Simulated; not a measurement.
Species: Es XC. Configuration: [Ne].

Method: scalar-relativistic Kohn-Sham, LB94 model potential, spin-polarised, spherical densities, finite nucleus; Fermi nuclear charge, rms radius 5.85 fm (estimated from 0.836 A^(1/3) + 0.57 fm); computed with a radial shooting solver on a logarithmic mesh with Libxc functionals.

Energy parts (hartree):
kinetic: 28110.6933
electron-nucleus: -50586.6197
Hartree: 1175.2487
(The LB94 potential has no energy functional, so no total or exchange-correlation energy is given.)

Orbitals (lengths in bohr, moments of r in powers of bohr):
orbital  occ.  eigenvalue (hartree)  <1/r>      <r^2>
1s          2             -5483.850  141.1  0.0002103
2s          2             -1329.035  33.69   0.003043
2p          6             -1140.270  26.94   0.002808

The highest occupied level is 2p at -31028 eV. The electron density at the nucleus is 1.209e+07 e/bohr^3 (large components only).

Timing: the run behind this needed 0.11 s on one thread (processor not recorded).
